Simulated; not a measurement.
Isoelectronic series with 82 electrons, all held in the configuration [Hg] 6p2, which need not be the ground one along the series. Method: Dirac Kohn-Sham, PBE, spin-unpolarised, spherical densities, point nucleus; open shells fill j = l - 1/2 first; computed with a radial shooting solver on a logarithmic mesh with Libxc functionals. Total energies (hartree) and orbital eigenvalues (hartree) (* marks an orbital that is empty in some or all of the ions):

| ion | E (hartree) | 6p3/2* | 6p1/2 | 6s1/2 | 5d5/2 | 5d3/2 |
|---|---|---|---|---|---|---|
| Pb | -20928.6336 | -0.09635 | -0.14669 | -0.41289 | -0.70010 | -0.79470 |
| Th8+ | -26522.8366 | -3.74597 | -4.13424 | -4.81928 | -6.57559 | -6.83319 |
| Sg24+ | -40614.8493 | -17.90785 | -19.98283 | -21.52126 | -27.54549 | -28.47658 |
| Fl32+ | -49516.8347 | -28.02275 | -31.87050 | -33.90857 | -42.10031 | -43.61351 |

Estimate the row of Cf16+.

Answer. E (hartree) -33034.9066; 6p3/2* -9.79097; 6p1/2 -10.80008; 6s1/2 -11.89603; 5d5/2 -15.66306; 5d3/2 -16.18856.

Run times: 5 timed runs behind this needed 0.21 to 0.22 s of wall time each (median 0.22 s), on one thread (processor not recorded).
